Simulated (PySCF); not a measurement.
A geometry optimisation, step by step.

Compound: ZnCl2(SMe2)2, C4H12Cl2S2Zn (singlet state).
Bonds: Zn1–Cl2, Zn1–Cl3, Zn1–S4, Zn1–S13, S4–C5, S4–C6, S13–C14, S13–C15. Hydrogens: H7, H8, H9 on C5; H10, H11, H12 on C6; H16, H17, H18 on C14; H19, H20, H21 on C15.

Method: PySCF, PBE0-D3(BJ)/def2-SVP geometry optimisation, gas phase; density fitting, grid level 1; the optimiser is geomeTRIC in internal coordinates, started from a GFN2-xTB structure with every atom displaced at random (about 0.03 Å). 5 of its 18 geometries are shown. The frame can shift and turn from step to step; on so coarse a grid that alone can change the energy by a few meV, and forces under 0.02 eV/Å are noise.

Step 0: E = -99431.5798 eV, largest atomic force 3.303 eV/Å
```
atom  x, y, z in Å  |  force x, y, z in eV/Å
Zn1     0.786   -0.088    0.558   -1.205   0.458   0.559
Cl2     0.545    0.466    2.696   -0.126  -0.150  -0.242
Cl3     2.633   -0.453   -0.406    0.834  -0.173  -0.639
S4     -0.541    2.092   -0.386   -2.130  -1.485   0.296
C5      0.404    3.316    0.382   -0.074   0.666   2.646
C6     -1.989    2.040    0.845    2.408  -0.463   0.527
H7      0.687    3.011    1.423   -0.300   0.131  -0.513
H8     -0.079    4.297    0.408   -0.339   0.114  -0.034
H9      1.307    3.442   -0.129    1.840   0.106  -1.271
H10    -1.573    1.734    1.846   -0.119   0.234  -0.785
H11    -2.471    2.996    0.922   -0.297   0.877  -0.214
H12    -2.674    1.287    0.532   -0.736  -0.791  -0.584
S13    -0.654   -2.098   -0.462    1.300  -0.351   0.626
C14     0.538   -3.361    0.236    1.052   1.977  -0.737
C15     0.068   -2.031   -2.123   -1.168   3.062   0.413
H16     1.605   -2.970    0.110   -1.245  -0.257   0.140
H17     0.438   -4.268   -0.327   -0.273  -0.882  -0.323
H18     0.334   -3.485    1.286   -0.284  -0.186   0.692
H19     1.115   -1.714   -2.077    0.102  -0.018  -0.011
H20    -0.101   -2.944   -2.593   -0.125  -2.095  -1.050
H21    -0.563   -1.252   -2.670    0.886  -0.772   0.503
```

Step 4: E = -99432.3508 eV, largest atomic force 0.104 eV/Å
```
atom  x, y, z in Å  |  force x, y, z in eV/Å
Zn1     0.768   -0.022    0.563    0.061   0.031   0.005
Cl2     0.470    0.287    2.723   -0.029  -0.031  -0.018
Cl3     2.648   -0.322   -0.553   -0.036   0.028   0.001
S4     -0.487    1.881   -0.387    0.068   0.069  -0.030
C5      0.535    3.117    0.456   -0.046  -0.066  -0.066
C6     -1.929    1.822    0.695   -0.060   0.016   0.014
H7      0.714    2.793    1.492    0.009   0.011   0.009
H8      0.041    4.098    0.418    0.015   0.008   0.003
H9      1.485    3.156   -0.096   -0.004  -0.005   0.038
H10    -1.617    1.534    1.710    0.010  -0.010  -0.003
H11    -2.445    2.792    0.687    0.025  -0.002   0.004
H12    -2.603    1.057    0.283    0.020  -0.003   0.017
S13    -0.582   -1.894   -0.305   -0.054  -0.040   0.031
C14     0.590   -3.132    0.294   -0.007  -0.069   0.027
C15    -0.113   -1.786   -2.045    0.050  -0.047  -0.027
H16     1.617   -2.798    0.083   -0.007   0.005  -0.005
H17     0.383   -4.107   -0.169   -0.007   0.022  -0.009
H18     0.437   -3.204    1.380    0.023   0.029  -0.002
H19     0.942   -1.482   -2.118   -0.009   0.014   0.004
H20    -0.289   -2.754   -2.538   -0.016   0.040   0.015
H21    -0.753   -1.020   -2.502   -0.005   0.000  -0.005
```

Step 8: E = -99432.3615 eV, largest atomic force 0.072 eV/Å
```
atom  x, y, z in Å  |  force x, y, z in eV/Å
Zn1     0.688   -0.036    0.512   -0.049  -0.012   0.005
Cl2     0.331    0.151    2.677    0.013   0.013   0.004
Cl3     2.553   -0.280   -0.632    0.028  -0.005  -0.003
S4     -0.454    1.952   -0.402   -0.020  -0.049   0.010
C5      0.667    3.061    0.481    0.058   0.043  -0.005
C6     -1.896    1.982    0.686    0.001   0.016  -0.018
H7      0.754    2.737    1.529   -0.002  -0.010   0.001
H8      0.310    4.098    0.412    0.005  -0.008  -0.004
H9      1.647    2.968   -0.011   -0.039  -0.002   0.008
H10    -1.605    1.630    1.687    0.002  -0.001   0.008
H11    -2.321    2.995    0.717    0.001  -0.009   0.003
H12    -2.634    1.291    0.255    0.009   0.019   0.000
S13    -0.651   -1.949   -0.304    0.025   0.031  -0.029
C14     0.571   -3.127    0.320   -0.013  -0.012   0.002
C15    -0.198   -1.877   -2.052   -0.020  -0.047  -0.005
H16     1.577   -2.803    0.014    0.006   0.001   0.000
H17     0.346   -4.139   -0.046   -0.001   0.006   0.012
H18     0.497   -3.097    1.416   -0.010  -0.008  -0.005
H19     0.847   -1.542   -2.144    0.002  -0.004  -0.001
H20    -0.355   -2.859   -2.522    0.011   0.032   0.019
H21    -0.863   -1.141   -2.524   -0.008   0.005   0.000
```

Step 13: E = -99432.3677 eV, largest atomic force 0.053 eV/Å
```
atom  x, y, z in Å  |  force x, y, z in eV/Å
Zn1     0.476   -0.097    0.437    0.001   0.004  -0.006
Cl2     0.180    0.107    2.609   -0.005  -0.011   0.005
Cl3     2.342   -0.446   -0.694   -0.006   0.004  -0.006
S4     -0.335    2.049   -0.450    0.041   0.033  -0.010
C5      1.126    2.876    0.231   -0.046  -0.010   0.012
C6     -1.587    2.498    0.771    0.007  -0.024   0.009
H7      1.213    2.635    1.300    0.009   0.001  -0.005
H8      1.061    3.960    0.068   -0.004   0.007   0.007
H9      1.988    2.455   -0.305    0.029  -0.004  -0.020
H10    -1.319    2.065    1.746    0.000   0.007  -0.005
H11    -1.681    3.591    0.821    0.000   0.010  -0.003
H12    -2.537    2.070    0.424   -0.011  -0.007  -0.001
S13    -0.946   -1.949   -0.328   -0.015  -0.017   0.030
C14     0.121   -3.146    0.513    0.007   0.024  -0.002
C15    -0.388   -2.126   -2.036    0.005   0.039   0.002
H16     1.166   -2.977    0.212   -0.006  -0.001   0.006
H17    -0.203   -4.170    0.286    0.002  -0.009  -0.010
H18     0.017   -2.945    1.589   -0.004  -0.002   0.006
H19     0.676   -1.850   -2.104   -0.001  -0.003   0.001
H20    -0.566   -3.153   -2.380   -0.009  -0.034  -0.011
H21    -0.989   -1.432   -2.640    0.006  -0.005   0.002
```

Step 17: E = -99432.3698 eV, largest atomic force under 0.02 eV/Å
```
atom  x, y, z in Å  |  force x, y, z in eV/Å
Zn1     0.479   -0.086    0.408    0.005   0.000  -0.014
Cl2     0.187    0.102    2.584   -0.002   0.003   0.001
Cl3     2.334   -0.442   -0.737   -0.001  -0.002   0.003
S4     -0.306    2.072   -0.471   -0.008  -0.008   0.008
C5      1.142    2.892    0.242    0.012   0.002   0.001
C6     -1.577    2.493    0.740   -0.003   0.011  -0.006
H7      1.237    2.610    1.301   -0.002  -0.002   0.000
H8      1.059    3.981    0.124   -0.001  -0.001  -0.001
H9      2.010    2.509   -0.313   -0.006   0.003   0.003
H10    -1.311    2.061    1.717    0.001  -0.001   0.000
H11    -1.692    3.585    0.795   -0.001  -0.003  -0.002
H12    -2.516    2.049    0.382    0.003  -0.001   0.003
S13    -0.958   -1.947   -0.313    0.006   0.004  -0.001
C14     0.117   -3.126    0.541   -0.002  -0.007   0.002
C15    -0.410   -2.157   -2.022   -0.002  -0.012  -0.001
H16     1.162   -2.946    0.248    0.001   0.001   0.000
H17    -0.190   -4.156    0.311    0.000   0.003   0.002
H18     0.000   -2.925    1.615    0.000   0.001  -0.001
H19     0.656   -1.894   -2.099    0.000   0.001   0.000
H20    -0.600   -3.189   -2.348    0.002   0.008   0.003
H21    -1.007   -1.468   -2.635   -0.001   0.001   0.000
```

**Question.** Summarise the path.

**Answer.** The energy falls by 18.22 kcal/mol from step 0 to step 17; nine tenths of that is first reached at step 2. It never rises by more than 0.2 meV. The largest force goes from 3.303 to under 0.02 eV/Å. Among the bonds Zn1–S4 changes most, from 2.721 to 2.459 Å; the atoms move by 0.363 Å rms after alignment.

**Question.** Follow the three bonds and two angles with the largest change from start to end.

**Answer.** 
| step | E above end (kcal/mol) | largest force (eV/Å) | Zn1–S4 (Å) | Zn1–S13 (Å) | S4–C6 (Å) | Cl2–Zn1–S13 (°) | Cl3–Zn1–S4 (°) |
| --- | --- | --- | --- | --- | --- | --- | --- |
| 0 | 18.22 | 3.303 | 2.721 | 2.675 | 1.901 | 119.8 | 113.9 |
| 1 | 4.46 | 0.919 | 2.643 | 2.606 | 1.824 | 118.4 | 113.2 |
| 2 | 1.40 | 0.360 | 2.546 | 2.520 | 1.800 | 116.2 | 112.1 |
| 3 | 0.60 | 0.222 | 2.472 | 2.470 | 1.801 | 113.5 | 110.8 |
| 4 | 0.44 | 0.104 | 2.470 | 2.466 | 1.804 | 112.2 | 110.0 |
| 5 | 0.32 | 0.102 | 2.463 | 2.469 | 1.808 | 110.3 | 108.9 |
| 6 | 0.28 | 0.083 | 2.465 | 2.470 | 1.809 | 109.4 | 108.3 |
| 7 | 0.22 | 0.059 | 2.466 | 2.473 | 1.808 | 108.2 | 107.4 |
| 8 | 0.19 | 0.072 | 2.469 | 2.473 | 1.808 | 107.6 | 106.8 |
| 9 | 0.17 | 0.087 | 2.471 | 2.472 | 1.806 | 107.2 | 106.0 |
| 10 | 0.14 | 0.111 | 2.472 | 2.470 | 1.804 | 107.2 | 105.4 |
| 11 | 0.10 | 0.100 | 2.471 | 2.465 | 1.803 | 107.5 | 104.9 |
| 12 | 0.05 | 0.086 | 2.464 | 2.459 | 1.804 | 107.7 | 104.2 |
| 13 | 0.05 | 0.053 | 2.459 | 2.456 | 1.805 | 107.4 | 103.4 |
| 14 | 0.03 | 0.029 | 2.459 | 2.457 | 1.806 | 107.2 | 103.3 |
| 15 | 0.02 | 0.041 | 2.457 | 2.457 | 1.807 | 106.4 | 102.8 |
| 16 | 0.00 | 0.028 | 2.459 | 2.459 | 1.806 | 106.2 | 102.9 |
| 17 | 0.00 | under 0.02 | 2.459 | 2.459 | 1.806 | 106.1 | 102.9 |

The cost below is that of the whole optimisation. The run took 4.0 min wall, 9.7 min CPU on 2 threads, Intel Xeon 6975P-C (x86_64), no GPU (shared host), and the process peaked at 1.4 GiB of memory.
